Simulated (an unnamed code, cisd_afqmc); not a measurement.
Barrier from SiH4S (sulfanylsilane, SMILES [SiH3]S) to the saddle point below; geometries are wB97X-D3(BJ)/def2-SVP stationary points, and the saddle point found need not be the lowest.
```
Si
H 1 1.4867
H 1 1.4867 2 109.94
H 1 1.6710 2 114.11 3 -129.66
H 4 0.9764 1 75.77 2 63.78
S 4 1.8859 5 144.72 1 0.00
```
Charge 0, spin multiplicity 1.

Total energies in hartree (unnamed code, AFQMC by cisd_afqmc). Radicals and triplets start from unrestricted determinants; spin-orbit coupling is neglected. Cores are frozen in correlated methods. No relativity. The Monte Carlo rows (phaseless AFQMC, CISD trial, step 0.005/hartree) carry one-sigma bars that omit the constraint's bias. Outlying blocks are dropped, and bars are widened where a walk drifts. Over all cases where full CI ran beside it in this data, AFQMC minus full CI had a median of +0.1 mEh and passed +0.4 mEh in a tenth of the cases.

```tsv
species	HF/cc-pV(T+d)Z	CCSD(T)/cc-pV(T+d)Z	HF/cc-pV(Q+d)Z	CCSD(T)/cc-pV(Q+d)Z	AFQMC/CISD/cc-pV(T+d)Z
1: SiH4S (sulfanylsilane, SMILES [SiH3]S)	-688.85086	-689.21688	-688.85823	-689.24787	-689.21827 ± 0.00020
2: H4SSi (complex or saddle point, singlet)	-688.74539	-689.12859	-688.75303	-689.16117	-689.13025 ± 0.00027
```

Q: Work out the barrier height (electronic, no zero-point energy) in kJ/mol: take Hartree-Fock from cc-pV(Q+d)Z, extrapolate the CCSD(T) correlation energy as X^-3 (X = 3, 4), and add AFQMC/CISD - CCSD(T) in cc-pV(T+d)Z. 1 hartree = 2625.5 kJ/mol.

A: 
Species 1: correlation (64·(-0.38964) - 27·(-0.36602))/37 = -0.40688; step -0.00139; E1 = -688.85823 + (-0.40688) + (-0.00139) = -689.26650
Species 2: correlation (64·(-0.40814) - 27·(-0.38320))/37 = -0.42634; step -0.00166; E2 = -688.75303 + (-0.42634) + (-0.00166) = -689.18103
-1·E1 +1·E2 = 0.08547 hartree = 224.4 ± 0.9 kJ/mol. The bar is the root of the summed squares.
